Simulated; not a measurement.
Spin states of TiN, started linear. Each multiplicity (2, 4) was relaxed separately from this start (or a copy with other small noise):

```xyz
2

Ti     0.0046     0.0285    -1.1301
N     -0.0046    -0.0285     1.1301
```

Charge 0. Energies are electronic, without zero-point terms. Only these multiplicities were tried. The multiplicity alone is fixed; the spatial state is the one that the search reached.

Q: Which multiplicity is lowest with B3LYP (VWN5)/def2-TZVP (unrestricted), and by how much?

A: Doublet < quartet. The doublet lies lowest; the quartet follows 30.9 kcal/mol above it.

| state | ΔE (kcal/mol) | <S²> | point group | bonding | Hessian |
|---|---|---|---|---|---|
| doublet | 0.0 | 0.75 | C∞v | same bonds | minimum |
| quartet | 30.9 | 3.76 | C∞v | same bonds | minimum |

- doublet: Distances (Å): Ti1–N2 1.557.
- quartet: Distances (Å): Ti1–N2 1.662.
